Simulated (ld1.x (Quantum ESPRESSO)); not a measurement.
Logarithmic derivatives: Rh (Z = 45), RRKJ

Rh (Z = 45), norm-conserving RRKJ (Kleinman–Bylander form), made with ld1.x (Quantum ESPRESSO) 7.5 (PBE, scalar-relativistic). Core [Ar] 3d10, reference 4s2 4p6 4d8 5s0.5 5p0 (charge +0.5). Waves: 4p (bound): rc 0.95 bohr; 4d (bound): rc 1.90 bohr; 4s (bound): rc 1.30 bohr. Local part: the s channel. Core correction: none.

Occupied shells without a wave of their own: 5s. They enter only through the test configuration that unscreens the potential.

The phase is arctan(r·u′/u) with u = r·R(r), unwrapped; energies in Ry, scanned from -8 to 5 Ry. A pole is an energy at which the radial function vanishes at the test radius. The pseudo phase is shifted by a multiple of π to meet the all-electron one at the reference energy, and phase errors are pseudo minus all-electron; the curves can meet again beyond the range given. Levels narrower than the energy grid can be missing from the lists of poles.

| channel | radius (bohr) | reference energy (Ry) | poles, all-electron | poles, pseudo | unbroken range about the reference energy with phases within 0.05 rad | phase error 1 Ry above the reference energy (rad) |
| --- | --- | --- | --- | --- | --- | --- |
| s | 2.04 | -6.33 | -6.18 | -6.18, 4.54 | below -1.0 | -0.001 |
| p | 2.04 | -3.98 | -3.66 | -3.67 | below 0.6 | -0.001 |
| d | 2.04 | -0.71 | 0.28 | 0.28 | below 4.1 | +0.000 |

The potential misses its own reference levels by up to 0.4 eV.

Phases in the p channel:

| E (Ry) | all-electron | pseudo |
| --- | --- | --- |
| -8.00 | 1.371 | 1.371 |
| -7.76 | 1.366 | 1.366 |
| -7.52 | 1.361 | 1.361 |
| -7.28 | 1.355 | 1.355 |
| -7.04 | 1.349 | 1.349 |
| -6.80 | 1.342 | 1.342 |
| -6.56 | 1.334 | 1.333 |
| -6.32 | 1.324 | 1.324 |
| -6.08 | 1.313 | 1.312 |
| -5.84 | 1.299 | 1.298 |
| -5.60 | 1.281 | 1.281 |
| -5.36 | 1.258 | 1.257 |
| -5.12 | 1.224 | 1.223 |
| -4.88 | 1.169 | 1.167 |
| -4.64 | 1.060 | 1.058 |
| -4.40 | 0.740 | 0.737 |
| -4.16 | -0.606 | -0.608 |
| -3.92 | -1.377 | -1.377 |
| -3.68 | -1.564 | -1.564 |
| -3.44 | -1.644 | -1.645 |
| -3.20 | -1.691 | -1.692 |
| -2.96 | -1.723 | -1.724 |
| -2.72 | -1.749 | -1.750 |
| -2.48 | -1.770 | -1.772 |
| -2.24 | -1.790 | -1.793 |
| -2.00 | -1.809 | -1.812 |
| -1.76 | -1.828 | -1.832 |
| -1.52 | -1.848 | -1.853 |
| -1.28 | -1.869 | -1.874 |
| -1.04 | -1.891 | -1.898 |
| -0.80 | -1.916 | -1.925 |
| -0.56 | -1.945 | -1.956 |
| -0.32 | -1.978 | -1.993 |
| -0.08 | -2.016 | -2.036 |
| 0.16 | -2.063 | -2.089 |
| 0.40 | -2.120 | -2.156 |
| 0.64 | -2.192 | -2.243 |
| 0.88 | -2.285 | -2.358 |
| 1.12 | -2.407 | -2.513 |
| 1.36 | -2.570 | -2.724 |
| 1.60 | -2.786 | -2.998 |
| 1.84 | -3.055 | -3.311 |
| 2.08 | -3.351 | -3.611 |
| 2.32 | -3.628 | -3.856 |
| 2.56 | -3.855 | -4.040 |
| 2.80 | -4.028 | -4.176 |
| 3.04 | -4.157 | -4.276 |
| 3.28 | -4.254 | -4.353 |
| 3.52 | -4.330 | -4.412 |
| 3.76 | -4.389 | -4.460 |
| 4.00 | -4.436 | -4.499 |
| 4.24 | -4.476 | -4.532 |
| 4.48 | -4.508 | -4.560 |
| 4.72 | -4.536 | -4.584 |
| 4.96 | -4.561 | -4.605 |

Time and hardware: the run behind this took 2.4 s of wall time on one thread (processor not recorded).
